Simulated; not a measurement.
Reactions of ClGeH$_{3}$Se, SMILES `[Cl][GeH2][SeH]`.

Calculated with an electronic-structure code (gas phase, PBE0-D4/def2-TZVP geometries, no zero-point term in ΔE). CCSD(T)/CBS adds triple-zeta CCSD(T) − MP2 to the extrapolated MP2 energy (def2 sets, frozen cores). This one scheme is used for every species. Functionals use def2-TZVPP. def2 core potentials past Kr. For Ga, Ge, Se, Sn outer-core shells are correlated without core-valence functions, which leaves a few kJ/mol of doubt a bond. Scalar relativity is left out up to krypton. Each species was taken in one conformer, which may not be the lowest.

| reaction | r2SCAN-D4 (kcal/mol) | PBE0-D4 (kcal/mol) | HF/CBS(def2) (kcal/mol) | MP2/CBS(def2) (kcal/mol) | CCSD(T)/CBS(def2) (kcal/mol) |
| --- | --- | --- | --- | --- | --- |
| `[Cl][GeH2][SeH]` → `[Cl][GeH]` + H₂Se | 42.4 | 41.9 | 36.6 | 44.3 | 40.0 |
| `[Cl][GeH2][SeH]` + `COCF` → `COC(F)[SeH]` + `[Cl][GeH3]` | 25.4 | 26.4 | 28.6 | 27.0 | 26.0 |
| `[Cl][GeH2][SeH]` + `[SiH3]C=S` → `S=C[SiH2][SeH]` + `[Cl][GeH3]` | -2.3 | -2.3 | -0.9 | -2.7 | -2.3 |
| `[Cl][GeH2][SeH]` + `CS[Si](F)(F)Cl` → `F[Si](F)(Cl)[S][GeH2][Cl]` + `C[SeH]` | 0.0 | 0.0 | 1.5 | -0.7 | -0.3 |
| `[Cl][GeH2][SeH]` + `[NH2][SnH]([OH])[CH]=O` → `O=[CH][GeH2][SeH]` + `[NH2][SnH]([OH])[Cl]` | -9.7 | -9.1 | -10.3 | -9.8 | -9.5 |
| `[Cl][GeH2][SeH]` + `[OH][Ga]([OH])[Cl]` → `[OH][Ga]([OH])[SeH]` + `[Cl][GeH2][Cl]` | -1.3 | -1.1 | -0.3 | -1.3 | -1.2 |
| `[Cl][GeH2][SeH]` + `CB([SiH3])Cl` → `CB(Cl)[SeH]` + `[SiH3][GeH2][Cl]` | -13.6 | -13.2 | -10.1 | -14.6 | -13.7 |
| `[Cl][GeH2][SeH]` + CH₃OH → `C[O][GeH2][Cl]` + H₂Se | 6.5 | 8.6 | 5.1 | 7.3 | 6.6 |
| `[Cl][GeH2][SeH]` + `BC[SiH](N)Cl` → `B[CH2][GeH2][SeH]` + `N[SiH](Cl)Cl` | -4.1 | -3.9 | -1.8 | -6.3 | -5.5 |
| `[Cl][GeH2][SeH]` + H₂ → `[Cl][GeH3]` + H₂Se | 9.3 | 9.0 | 3.8 | 11.3 | 8.9 |

Largest T1 diagnostic: 0.015, for `[SiH3]C=S`.

Wall-clock times of runs on species here (2 to 12 atoms): PBE0-D4/def2-TZVPP single point (26 runs), 0.05 to 6.5 s each on 2 to 4 threads, plus one NVIDIA H100 GPU for one of the runs; PBE0-D4/def2-TZVP vibrational analysis (21 runs), 0.15 s to 7.9 min each on 2 to 4 threads, plus one NVIDIA H100 GPU for one of the runs. They ran on various AMD EPYC and Arm Neoverse processors (where recorded). Some hosts and some GPUs were shared, and the program was a development build.
